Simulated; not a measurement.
Reaction (formal exchange of groups at a C–B bond): `C/C=C\BN` + ethylene → `C=C/C=C/C` + `BN`

Computed with an electronic-structure code on PBE0-D4/def2-TZVP structures; ΔE is electronic, products minus reactants. CBS: MP2 limit from def2 TZ/QZ plus the TZ coupled-cluster correction, frozen cores. This one scheme is used for every species. Double bonds are as drawn, so ΔE can hold a change between cis and trans. DFT in def2-TZVPP. B3LYP here is the variant with VWN-RPA as its local correlation; programs differ in this. HSE06 is defined as in plane-wave codes. One conformer a species, not always the lowest.

`C/C=C\BN`:

Z-matrix (Å, degrees):
```
C
C 1 1.489
H 1 1.095 2 110.4
H 1 1.089 2 112.4 3 -121.5
H 1 1.095 2 110.4 3 117.1
C 2 1.339 1 127.1 3 121.6
H 2 1.091 1 114.5 3 -58.4
B 6 1.548 2 126.7 1 -0.0
H 6 1.092 2 115.4 1 179.9
N 8 1.395 6 119.9 2 179.6
H 8 1.199 6 123.2 2 -0.4
H 10 1.005 8 123.2 6 -180.0
H 10 1.007 8 123.2 6 0.0
```

`C=C`:

Z-matrix (Å, degrees):
```
C
C 1 1.323
H 1 1.085 2 121.7
H 1 1.085 2 121.7 3 -180.0
H 2 1.085 1 121.7 3 -0.0
H 2 1.085 1 121.7 3 -180.0
```

`C=C/C=C/C`:

Cartesian coordinates in Å:
```
C -1.350 -1.468 -1.757
C -0.498 -0.519 -1.369
C -0.188 -0.212 0.010
C 0.668 0.740 0.388
C 1.005 1.078 1.796
H -1.548 -1.660 -2.804
H -1.876 -2.082 -1.033
H 0.013 0.078 -2.122
H -0.694 -0.804 0.771
H 1.165 1.323 -0.386
H 0.767 2.123 2.020
H 2.077 0.957 1.985
H 0.461 0.446 2.501
```

`BN`:

Z-matrix (Å, degrees):
```
B
N 1 1.385
H 1 1.197 2 119.0
H 1 1.197 2 119.0 3 -180.0
H 2 1.006 1 123.2 3 -0.0
H 2 1.006 1 123.2 3 180.0
```

| level | ΔE (kcal/mol) | difference from CCSD(T)/CBS |
| --- | --- | --- |
| LDA (SPW92) | 2.2 | -2.0 |
| revPBE-D4 | 2.6 | -1.6 |
| BLYP-D4 | 2.9 | -1.3 |
| r2SCAN-D4 | 3.0 | -1.2 |
| B97M-V | 3.5 | -0.7 |
| PBE0-D4 | 3.2 | -1.0 |
| B3LYP-D4 | 3.2 | -1.0 |
| r2SCAN0-D4 | 3.3 | -0.9 |
| HSE06-D4 | 3.1 | -1.1 |
| BHLYP-D4 | 3.7 | -0.5 |
| CAM-B3LYP-D4 | 3.6 | -0.6 |
| ωB97X-V | 4.0 | -0.2 |
| ωB97M-V | 4.5 | 0.3 |
| B2PLYP | 3.3 | -0.9 |
| PBE | 2.7 | -1.5 |
| revPBE | 2.7 | -1.5 |
| BLYP | 2.8 | -1.4 |
| r2SCAN | 2.9 | -1.3 |
| PBE0 | 3.1 | -1.1 |
| B3LYP | 3.1 | -1.1 |
| r2SCANh | 3.1 | -1.1 |
| r2SCAN0 | 3.3 | -0.9 |
| HSE06 | 3.0 | -1.2 |
| BHLYP | 3.6 | -0.6 |
| CAM-B3LYP | 3.5 | -0.7 |
| LC-ωPBE | 4.0 | -0.2 |
| RPA@PBE/def2-TZVPP | 3.9 | -0.3 |
| HF/def2-SVP | 3.6 | -0.6 |
| MP2/def2-SVP | 2.0 | -2.2 |
| CCSD(T)/def2-SVP | 2.5 | -1.7 |
| HF/def2-TZVPP | 4.0 | -0.2 |
| MP2/def2-TZVPP | 3.1 | -1.1 |
| SCS-MP2/def2-TZVPP | 3.2 | -1.0 |
| CCSD/def2-TZVPP | 4.2 | 0.0 |
| CCSD(T)/def2-TZVPP | 3.9 | -0.3 |
| HF/def2-QZVPP | 4.0 | -0.2 |
| SCS-MP2/def2-QZVPP | 3.5 | -0.7 |
| HF/CBS(def2) | 4.0 | -0.2 |
| MP2/CBS(def2) | 3.4 | -0.8 |
| CCSD/CBS(def2) | 4.5 | 0.3 |
| CCSD(T)/CBS | 4.2 | 0 |

What do rigid-rotor, harmonic-oscillator terms from PBE0-D4/def2-TZVP frequencies (298.15 K, 1 bar) make of the CCSD(T)/CBS value? (Estimate.)

The program gave: ΔZPE = -0.6 kcal/mol, ΔH = +3.5 kcal/mol, ΔS = 0 J/(mol·K), ΔG = +3.5 kcal/mol.

Largest T1 diagnostic among the species: 0.012.

Leaving LDA and LC-ωPBE aside and taking each functional with its dispersion term where it has one, the values spread over 1.9 kcal/mol, from revPBE-D4 to ωB97M-V. From BLYP to BHLYP (50 % exact exchange), in def2-TZVPP and without D4, ΔE moves by +0.8 kcal/mol.

CCSD(T)/CBS has its own doubt, a few kJ/mol and more with outer-core shells, so smaller differences from it don't rank the levels.

Wall-clock times of runs on species here (6 to 13 atoms): HSE06-D4/def2-TZVPP single point, 0.65 s on 2 threads; PBE-D4/def2-TZVPP single point (4 runs), 0.65 to 3.5 s each on 2 to 4 threads; B3LYP-D4/def2-TZVPP single point (4 runs), 0.8 to 4.2 s each on 2 to 4 threads; CCSD(T)/def2-SVP single point (4 runs), 0.35 to 8 s each on 2 to 4 threads; PBE0-D4/def2-TZVP relaxation (4 runs), 2.9 to 23 s each on 2 to 4 threads; PBE0-D4/def2-TZVP vibrational analysis (4 runs), 9 s to 3.4 min each on 2 to 4 threads. They ran on various AMD EPYC, Arm Neoverse and Intel Xeon processors (where recorded). Some hosts were shared, so the times are rough. The program was a development build.
